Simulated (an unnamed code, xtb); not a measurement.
One start relaxed at several levels (xtb for GFN2-xTB, else the unnamed code in def2-TZVP; correlated levels with the program's default frozen cores; the unnamed code runs restricted): BH6Si2 (charge +1), drawn as [BH+][SiH2][SiH3].

```xyz
9

Si     0.6107     0.4672    -0.5906
B     -0.9804     1.4372    -1.2212
Si     0.0551    -1.0365     0.9612
H      1.5384     1.4196     0.0167
H      1.1540    -0.2006    -1.7741
H     -2.0388     1.9861    -1.3249
H      0.3785    -0.5324     2.3054
H      0.6968    -2.3222     0.7613
H     -1.4143    -1.2186     0.8661
```
Charge +1, spin multiplicity 1.

MP2 started from a stationary point reached with PBE/def2-TZVP. Bonds are judged by distance (1.2 times the sum of covalent radii, 1.32 for bridging hydrogen, 1.5 where pieces are held stiffly; atoms across a flat four-ring of two O, N, S or halogen bridges, and doubly bridged s-block atoms, are not joined).

| level | first stationary point | lowering from it (kcal/mol) | final structure | point group | B–Si bonds (Å) | Si–Si bonds (Å) | B–H bonds (Å) | lowest mode (cm⁻¹) | rough cost (core-s, shared machine) |
|---|---|---|---|---|---|---|---|---|---|
| GFN2-xTB | minimum | 0.0 | lost Si–Si; formed B–Si (bonds: 1 B–H, 2 B–Si, 5 H–Si) | C1 | 1.925 to 2.021 | - | 1.170 | 30 | - |
| PBE | minimum | 0.0 | formed Si–H, B–Si (bonds: 1 B–H, 2 B–Si, 6 H–Si, 1 Si–Si) | C2v | 2.002 | 2.601 | 1.185 | 205 | 100 |
| PBE0 | minimum | 0.0 | same bonds | Cs | 1.959 | 2.400 | 1.184 | 61 | 100 |
| MP2 | minimum | 0.0 | formed Si–H, B–Si (bonds: 1 B–H, 2 B–Si, 6 H–Si, 1 Si–Si) | C2v | … | … | … | … | 300 (from a pre-relaxed start) |

Estimate the withheld MP2 entries.


- MP2, B–Si bonds (Å): 2.007
- MP2, Si–Si bonds (Å): 2.615
- MP2, B–H bonds (Å): 1.176
- MP2, lowest mode (cm⁻¹): 202

GFN2-xTB: Another start of this set ends 7.80 kcal/mol lower at this level (bonds 2 B–H, 1 B–Si, 4 H–Si, 1 Si–Si; C1).
PBE0: Another start of this set ends 14.1 kcal/mol lower at this level (bonds 2 B–H, 1 B–Si, 4 H–Si, 1 Si–Si; Cs).
